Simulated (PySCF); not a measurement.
**Electronic absorption of 1,1-difluoro-cyclopropabenzene**

Species: 1,1-difluoro-cyclopropabenzene, C7H4F2.
Bonds: F1–C2, C2–F3, C2–C4, C4–C5 (aromatic), C5–C6 (aromatic), C6–C7 (aromatic), C7–C8 (aromatic), C8–C9 (aromatic), C2–C9, C4–C9 (aromatic). Hydrogens: H10 on C5; H11 on C6; H12 on C7; H13 on C8.

Computed, not measured: PySCF 2.14.0, density-fitted response routines, TDDFT PBE0/def2-SVPD, vertical, gas phase, core orbitals frozen in the response. Isolated species at its GFN2-xTB geometry, gas phase.

List the vertical singlet excitations with oscillator strengths and describe the spectrum.

| state | E (eV) | λ (nm) | ν̃ (cm⁻¹) | f | \|μ\| (D) | symmetry | main configurations (H = HOMO, L = LUMO) |
| --- | --- | --- | --- | --- | --- | --- | --- |
| S1 | 5.50 | 225.5 | 44340 | 0.029 | 1.17 | A1 | H→L (70%), H-1→L+1 (30%) |
| S2 | 5.98 | 207.3 | 48230 | 0.0045 | 0.44 | B1 or B2 | H-2→L (100%) |
| S3 | 6.19 | 200.2 | 49960 | 0.039 | 1.28 | B1 or B2 | H-1→L (67%), H→L+1 (32%) |
| S4 | 6.24 | 198.7 | 50330 | 0.0000 | 0.00 | – | H-3→L (97%) |
| S5 | 6.52 | 190.0 | 52620 | 0.0000 | 0.01 | – | H-2→L+1 (96%) |
| S6 | 6.89 | 180.0 | 55560 | 0.0043 | 0.41 | B1 or B2 | H-3→L+1 (98%) |

Triplets (Tamm–Dancoff): T1 4.07 eV, H-1→L (81%), H→L+1 (16%); T2 4.67 eV, H→L (93%).

The lowest singlet lies at 5.50 eV (226 nm, ultraviolet) and is weak; its leading configuration is HOMO→LUMO (70%). The strongest level in the table is S3 at 6.19 eV (200 nm, f = 0.039). Löwdin shares by element: HOMO carbon 75% or more (atoms not listed hold the other 25%); LUMO carbon 68% or more (atoms not listed hold the other 32%). Weighted by f, the mean energy of these states is 5.96 eV. Orbital energies (eV): HOMO-3 -9.14, HOMO-2 -9.04, HOMO-1 -8.22, HOMO -8.14, LUMO -1.40, LUMO+1 -0.75, LUMO+2 0.67. Of the 6 states listed, 2 reach f = 0.01 and 2 stay under 0.0005. Symmetry labels in C2v follow from the direction of the transition dipole and are given only for states with f of 0.002 or more; B1 and B2 swap with the choice of axes. The window holds the lowest 6 singlets.

Cost: about 80 s of CPU time on one thread; the machine was shared, so the figure is rough.
